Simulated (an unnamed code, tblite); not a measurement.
Removing and adding an electron: Pt(dmpe)Me2 (C8H22P2Pt). Total charge 0; singlet. Geometry: PBE-D4/def2-SVP. The unnamed code, gas phase; energy differences of separate SCF runs; the oxidised species was run as a doublet alone; the reduced species was run as a doublet alone.

```tsv
atom	x (Å)	y (Å)	z (Å)
Pt1	-0.507	1.015	-0.491
P2	-1.047	-0.507	1.156
C3	-0.846	0.070	2.899
C4	-2.699	-1.323	1.196
C5	0.142	-1.954	1.041
C6	1.537	-1.465	0.629
P7	1.401	-0.247	-0.791
C8	1.443	-1.330	-2.286
C9	3.061	0.552	-0.832
H10	-1.053	-0.733	3.636
H11	-1.539	0.917	3.069
H12	0.186	0.448	3.038
H13	-2.782	-2.069	2.013
H14	-2.879	-1.816	0.220
H15	-3.472	-0.542	1.331
H16	-0.275	-2.633	0.267
H17	0.168	-2.525	1.994
H18	2.212	-2.308	0.367
H19	2.018	-0.912	1.464
H20	2.358	-1.957	-2.329
H21	0.546	-1.979	-2.288
H22	1.393	-0.685	-3.186
H23	3.885	-0.184	-0.931
H24	3.086	1.252	-1.691
H25	3.198	1.145	0.093
C26	0.050	2.419	-1.963
H27	0.765	3.147	-1.515
H28	-0.822	2.994	-2.335
H29	0.552	1.958	-2.844
C30	-2.268	2.144	-0.246
H31	-2.916	1.988	-1.137
H32	-2.024	3.227	-0.201
H33	-2.869	1.895	0.655
```

In the def2 sets Pt takes a core potential; there is no spin–orbit coupling. The xTB rows come from tblite.

(1) Estimate orbital energies and vertical ionisation energies and electron affinities at: GFN1-xTB; GFN2-xTB; PBE-D4/def2-SVP; PBE0-D4/def2-SVP.

## Answers

(1) 
```tsv
level	−HOMO (eV)	vertical IE (eV)	−LUMO (eV)	vertical EA (eV)	HOMO–LUMO gap (eV)	IE − EA (eV)	remarks
GFN1-xTB	10.41	12.85	6.36	4.21	4.05	8.64	–
GFN2-xTB	8.65	11.23	4.77	2.83	3.87	8.40	–
PBE-D4/def2-SVP	4.54	7.12	0.49	-1.32	4.04	8.44	HOMO above zero (-1 doublet)
PBE0-D4/def2-SVP	5.67	7.25	-0.21	-1.42	5.88	8.66	HOMO above zero (-1 doublet)
```

   A HOMO above zero means that the electron is unbound at that level or that self-interaction error raises the level; the energy of removing that electron tells which. Raw xTB energy differences between charge states are shifted by several eV; the methods need an empirical correction for them. Sets without diffuse functions give affinities that are too small. A negative affinity means that the extra electron isn't bound; its size then hangs on the basis.

Wall-clock times with 33 atoms in the input: PBE-D4/def2-SVP single point in the unnamed code (3 runs), 4.5 to 12 s each on 6 threads; PBE0-D4/def2-SVP single point in the unnamed code (3 runs), 8.5 to 26 s each on 6 threads. They ran on Intel Xeon at 2.7 GHz. Each time covers all that its run computed. The hosts were shared, and the unnamed code was a development build.
